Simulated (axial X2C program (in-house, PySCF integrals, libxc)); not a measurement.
## Basis sets for TsH

Computed with an in-house relativistic program for diatomic molecules, spin-free (one-electron X2C) or two-component (2c: spin–orbit coupling with atomic mean-field Coulomb and Gaunt terms, which also bring small scalar terms), in Dyall basis sets with cores contracted in-house; open shells are unrestricted.

```
Hamiltonian  level    Dyall basis           state  Re (Å)  ωe (cm⁻¹)  De (eV)
  spin-free     HF  Ts v2z, H v2z  M_S = 0, Λ = 0   1.793     2119.3     1.66
  spin-free   PBE0  Ts v2z, H v2z  M_S = 0, Λ = 0   1.805     2040.6     2.77
         2c     HF  Ts v2z, H v2z           Ω = 0   1.969     1569.2     0.67
         2c   PBE0  Ts v2z, H v2z           Ω = 0   1.963     1551.8     1.76
```

In the other basis sets:

| Hamiltonian | level | Dyall basis | state | Re (Å) | ωe (cm⁻¹) | De (eV) |
| --- | --- | --- | --- | --- | --- | --- |
| spin-free | HF | Ts cv3z, H v3z | M_S = 0, Λ = 0 | 1.795 | 2092.8 | 1.64 |
| spin-free | PBE0 | Ts cv3z, H v3z | M_S = 0, Λ = 0 | 1.807 | 2018.7 | 2.77 |
| 2c | HF | Ts cv3z, H v3z | Ω = 0 | 1.971 | 1562.0 | 0.66 |
| 2c | PBE0 | Ts cv3z, H v3z | Ω = 0 | 1.963 | 1550.3 | 1.77 |

Task: How far does the basis move Re and ωe?

Result: HF spin-free, Ts v2z, H v2z to Ts cv3z, H v3z: ΔRe 0.002 Å, Δωe -26.5 cm⁻¹; PBE0 spin-free, Ts v2z, H v2z to Ts cv3z, H v3z: ΔRe 0.002 Å, Δωe -21.9 cm⁻¹; HF 2c, Ts v2z, H v2z to Ts cv3z, H v3z: ΔRe 0.002 Å, Δωe -7.2 cm⁻¹; PBE0 2c, Ts v2z, H v2z to Ts cv3z, H v3z: ΔRe 0.000 Å, Δωe -1.5 cm⁻¹.

Each entry is the lowest single determinant of a limited PBE0 search at one distance. De goes to single-determinant-based atoms at the same level (for ions the charge split of lowest energy) and is withheld (n/a) where an atom does not fit its ground term or J level. Main or longest-lived isotopes. The functionals have no current term, which raises determinants with orbital currents.

Run times: 8 timed runs behind this (inputs of 2 atoms) took 1.1 to 6.5 s of wall time each (median 3 s), on one thread of Intel Xeon at 2.3 GHz. The hosts were shared with other jobs, which can slow a run.
